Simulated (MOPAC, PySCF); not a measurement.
[W(OH)5(CH3)], neutral singlet in the gas phase. 

Cartesian coordinates (Å):
```xyz
15

W     -0.2628    -0.2076     0.1854
O      0.6747     1.4299     0.5950
H      0.2897     2.1162     1.1711
O     -0.9918    -0.0655    -1.6322
H     -1.9075     0.2542    -1.7346
O      0.0477    -0.6128     2.0934
H      0.6620     0.0057     2.5348
O      1.2351    -0.7595    -0.8555
H      1.3264    -0.5173    -1.7999
O     -1.3238    -1.7670     0.4812
H     -1.3526    -2.0571     1.4175
C     -2.0168     1.0772     0.5179
H     -1.9570     2.0269    -0.0509
H     -2.0836     1.3128     1.6031
H     -2.9496     0.5440     0.2400
```
Charge 0, multiplicity 1.

All levels are single points at this geometry (BP86-D3(BJ)/def2-SVP); Pople sets use spherical d functions. Orbital energies aren't observables, and empty levels follow the basis.

PM7 in MOPAC gives dipole (D) = 2.71.

Task: Estimate the dipole (D) from each of these levels: TPSSh-D3(BJ)/def2-TZVP in PySCF; B3LYP/6-311+G** (LANL2DZ on W) in PySCF; B3LYP/LANL2DZ in PySCF; M06-2X/6-31G* (LANL2DZ on W) in PySCF; PM6 in MOPAC.

Result: 
```json
[
 {"level": "TPSSh-D3(BJ)/def2-TZVP in PySCF", "dipole (D)": "2.46"},
 {"level": "B3LYP/6-311+G** (LANL2DZ on W) in PySCF", "dipole (D)": "2.97"},
 {"level": "B3LYP/LANL2DZ in PySCF", "dipole (D)": "3.55"},
 {"level": "M06-2X/6-31G* (LANL2DZ on W) in PySCF", "dipole (D)": "3.19"},
 {"level": "PM6 in MOPAC", "dipole (D)": "2.95"}
]
```
